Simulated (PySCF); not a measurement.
## Gas-phase XPS of Cu(SMe2)(CF3), computed

Compound: Cu(SMe2)(CF3), C3H6CuF3S (singlet state).
Structure used (PBE0-D3(BJ)/def2-SVP), in Å, numbered top down from 1:
```
atom  x, y, z in Å
Cu1    0.7046    0.3329   -0.9815
S2     0.6026    0.2680    1.2601
C3     0.2203   -1.4675    1.5941
C4    -0.9964    1.0443    1.5908
H5    -0.6151   -1.8160    0.9718
H6    -0.0118   -1.5943    2.6608
H7     1.1219   -2.0446    1.3493
H8    -1.7870    0.6045    0.9678
H9    -1.2435    0.9410    2.6568
H10   -0.8910    2.1095    1.3451
C11    0.7189    0.3816   -2.9293
F12   -0.3530   -0.2295   -3.5042
F13    1.7990   -0.2162   -3.4975
F14    0.7114    1.6424   -3.4409
```

Method used: delta-SCF UKS SCAN, pcX-2 on the ionised atom (unc-x2c-TZVPall on a metal), pcseg-1 elsewhere, spin-free X2C (PySCF 2.14.0). Vertical ΔSCF values, vacuum level as zero.

Q: List the computed XPS lines with their assignment.

A: 
| atom(s) | environment | level | binding energy (eV) | 2p1/2 (eV) | above the level's lowest (eV) | count |
| --- | --- | --- | --- | --- | --- | --- |
| Cu1 | copper bonded to C and S | Cu 2p3/2 | 938.36 | 959.02 | 0.00 | 1 |
| S2 | sulfur bonded to 2 C and Cu | S 1s | 2478.78 | – | 0.00 | 1 |
| C3/C4 | carbon bonded to S and 3 H | C 1s | 292.27 | – | 0.00 | 2 |
| C11 | carbon bonded to Cu and 3 F | C 1s | 295.25 | – | +2.98 | 1 |
| F12/F13/F14 | fluorine bonded to C | F 1s | 691.83 | – | 0.00 | 3 |

Lowest listed C 1s: C3/C4, bonded to S and 3 H. Highest, 2.98 eV above it: C11, bonded to 3 F and Cu.

Q: Which photon wavelength matches the C 1s of C3/C4 threshold?

A: λ = hc/E = 12398.42 eV Å / 292.27 eV = 42.421 Å.

One atom of each set of topologically equivalent atoms was ionised and stands for the set; in this conformer not all members are related by symmetry, and their own values weren't computed. Not every level is listed. The 2p values aren't plain energy differences: one relaxed spin-free 2p hole is combined with a matrix within the shell (ground-state 2p orbital-energy differences and spin–orbit coupling). 2p3/2, the mean of its two sublevels, lies a third of the splitting below the shell's mean and 2p1/2 two thirds above it; the statistical areas are 2:1. 2p1/2 minus 2p3/2 (ligand field included): Cu 20.65 eV. Satellites of the metal's 2p lines aren't described. Isolated species at its PBE0-D3(BJ)/def2-SVP geometry, gas phase. Metal 2p energies of this one-determinant scheme are less reliable than its 1s energies.

Time and hardware: the PySCF run behind this (14 atoms in its input) took 2.6 min (wall time) on one thread of AMD EPYC, with a peak memory of 0.84 GiB. The host was shared with other jobs, which can slow a run.
